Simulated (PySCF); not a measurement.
Compound: [Mo(NMe)F5]2-, CH₃F₅MoN (charge -2 and doublet state).
Bonds: Mo1–N2, Mo1–F7, Mo1–F8, Mo1–F9, Mo1–F10, Mo1–F11, N2–C3. Hydrogens: H4, H5, H6 on C3.

Theory: PySCF, PBE0-D3(BJ)/def2-SVP geometry optimisation, gas phase, def2 core potentials past Kr.

How far are the bound atoms from Mo1?

6 atoms: N2 1.760 Å, F7 1.975 Å, F8 1.975 Å, F10 1.975 Å, F11 1.977 Å, F9 1.977 Å. The nearest atom not counted as bound is C3, at 3.15 Å.

List the angles at Mo1.

```
      angle  degrees  distance of the outer atoms (Å)
  N2–Mo1–F7    179.0                             3.73
  F8–Mo1–F9    169.0                             3.93
F10–Mo1–F11    169.0                             3.93
  N2–Mo1–F8     96.2                             2.78
 N2–Mo1–F10     96.0                             2.78
 N2–Mo1–F11     95.0                             2.76
  N2–Mo1–F9     94.8                             2.76
 F9–Mo1–F11     89.8                             2.79
 F9–Mo1–F10     89.5                             2.78
 F8–Mo1–F11     89.4                             2.78
 F8–Mo1–F10     89.2                             2.77
  F7–Mo1–F8     84.7                             2.66
 F7–Mo1–F10     84.6                             2.66
 F7–Mo1–F11     84.4                             2.65
  F7–Mo1–F9     84.3                             2.65
```

What is the shape at Mo1?

Distorted octahedral: the three widest angles are 179.0°, 169.0° and 169.0°, the others run from 84.3° to 96.2°.

What are the other bond lengths?

N2–C3 1.387 Å; C3–H4, C3–H5, C3–H6 1.120 Å.

Give some angles away from the centre.

Mo1–N2–C3 177.7°.

Point group: near Cs, missed by 0.19 Å at most; the miss may be what the optimiser left on a soft mode. Charge -2, doublet. ⟨S²⟩ = 0.763 (exact for a doublet: 0.75). Whether so highly charged an anion holds all its electrons in the gas phase wasn't checked; a finite basis holds them in any case. The ion is multiply charged and computed without counter-ions or solvent. The geometry's basis has no diffuse functions, a weakness for an anion. Whether it is a minimum is left open (no frequencies).

Neither the SCF state along the optimisation nor the shape of the open-shell metal species was proved the lowest: other solutions of the same spin, or a structure of lower symmetry, can lie below.

Timing: the PBE0-D3(BJ)/def2-SVP geometry optimisation behind this (11 atoms in its input) needed 3 min (wall time) on one thread (processor not recorded).
